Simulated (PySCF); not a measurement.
Species: 1-vinylimidazole, C₅H₆N₂.
SMILES with atom numbers: `[CH2:1]=[CH:2][n:3]1[cH:4][cH:5][n:6][cH:7]1` (hydrogens: H8, H9 on C1; H10 on C2; H11 on C4; H12 on C5; H13 on C7)

Geometry (PBE0-D3(BJ)/def2-SVP, Å), atoms numbered from 1 in this order:
```xyz
13
C5H6N2 angstrom
C      2.1253    0.2669    0.1318
C      1.1909   -0.6705    0.2959
N     -0.1820   -0.5120    0.0983
C     -0.8798    0.6091   -0.2989
C     -2.1952    0.2254   -0.3377
N     -2.3281   -1.0907    0.0211
C     -1.1177   -1.5015    0.2742
H      3.1714    0.0222    0.3173
H      1.8923    1.2851   -0.1850
H      1.4554   -1.6825    0.6139
H     -0.3907    1.5546   -0.5129
H     -3.0565    0.8357   -0.6076
H     -0.8277   -2.5040    0.5919
```

Computed with core-valence-separated Tamm–Dancoff BHandHLYP/aug-pcX-1 (pcseg-1 on H) in PySCF, non-relativistic, gas phase, PBE0-D3(BJ)/def2-SVP geometry.

Computed nitrogen K-edge spectrum, Gaussian lines of 0.6 eV full width, highest printed point 100; it ends one width below the last computed root. BHandHLYP without relativity tends to put these K edges a few eV too low, so spacings mean more than positions.

photon energy (eV), absorption and a bar:
```
    396.4          1 
    396.5          2 #
    396.6          5 ##
    396.7         13 ####
    396.8         26 ########
    396.9         46 ##############
    397.0         70 #####################
    397.1         90 ###########################
    397.2        100 ##############################
    397.3         95 ############################
    397.4         77 #######################
    397.5         54 ################
    397.6         32 ##########
    397.7         16 #####
    397.8          7 ##
    397.9          3 #
    398.0          1 
    398.1          0 
    398.2          0 
    398.3          0 
    398.4          0 
    398.5          0 
    398.6          0 
    398.7          0 
    398.8          0 
    398.9          0 
    399.0          0 
    399.1          0 
    399.2          0 
    399.3          0 
    399.4          1 
    399.5          2 #
    399.6          5 #
    399.7          9 ###
    399.8         15 #####
    399.9         25 #######
    400.0         37 ###########
    400.1         49 ###############
    400.2         58 #################
    400.3         61 ##################
    400.4         55 #################
    400.5         44 #############
    400.6         30 #########
    400.7         18 #####
    400.8         10 ###
    400.9          6 ##
    401.0          4 #
    401.1          3 #
    401.2          4 #
    401.3          7 ##
    401.4         11 ###
    401.5         16 #####
    401.6         22 #######
    401.7         27 ########
```

Task: Assign the maxima to core holes.

Result: 2 maxima:
- 397.2 eV: N6 (pyridine-type nitrogen), 397.22 eV, f = 0.058, 1s→π*, 100 % of the height at the exact maximum
- 400.3 eV: N3 (pyrrole-type nitrogen), 400.30 eV, f = 0.033, 1s→π*, 95 % of the height at the exact maximum

Roots within 0.03 eV on the same or equivalent atoms count as one line; shares under 12 % aren't listed.

Vibrational structure and lifetime widths aren't in the curve. The ionisation threshold wasn't computed; near and above it a finite basis only mimics Rydberg series and continuum.

One conformer stands for the species.

Run time: the PySCF run behind this (13 atoms in its input) took 39 s of wall time on one thread (processor not recorded).
